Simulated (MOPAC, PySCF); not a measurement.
CH$_{3}$F$_{3}$GeO, SMILES `[O](C)[Ge]([F])([F])[F]`, neutral singlet in the gas phase. 

Cartesian coordinates (Å):
SMILES: C[O][Ge]([F])([F])[F]
```xyz
9

C      1.3812    -0.3815    -0.1175
O      0.4477     0.6867    -0.2823
Ge    -1.2378     0.4680     0.0673
F     -2.0654     1.9304    -0.2415
F     -1.5105     0.0228     1.7042
F     -1.9450    -0.7716    -0.8895
H      1.4212    -0.7276     0.9290
H      1.1390    -1.2360    -0.7716
H      2.3696     0.0088    -0.3981
```
Charge 0, multiplicity 1.

All levels are single points at this geometry (B3LYP-D3(BJ)/def2-SVP); Pople sets use spherical d functions. Orbital energies aren't observables, and empty levels follow the basis.

B3LYP-D3(BJ)/def2-TZVP in PySCF gives gap (eV) = 7.49.

Estimate the gap (eV) from each of these levels: B3LYP/3-21G in PySCF; B3LYP/6-311+G** (LANL2DZ on Ge) in PySCF; B3LYP/6-31G* in PySCF; BP86/6-31G* in PySCF; SVWN5/6-31G* in PySCF; HF/3-21G in PySCF; HF/6-31G* in PySCF; HF/STO-3G in PySCF; AM1 in MOPAC; PM3 in MOPAC; PM6 in MOPAC; PM7 in MOPAC.


| level | gap (eV) |
|---|---|
| B3LYP/3-21G in PySCF | 7.27 |
| B3LYP/6-311+G** (LANL2DZ on Ge) in PySCF | 7.30 |
| B3LYP/6-31G* in PySCF | 7.44 |
| BP86/6-31G* in PySCF | 5.26 |
| SVWN5/6-31G* in PySCF | 5.02 |
| HF/3-21G in PySCF | 16.63 |
| HF/6-31G* in PySCF | 16.54 |
| HF/STO-3G in PySCF | 19.04 |
| AM1 in MOPAC | 11.30 |
| PM3 in MOPAC | 11.43 |
| PM6 in MOPAC | 10.30 |
| PM7 in MOPAC | 9.37 |
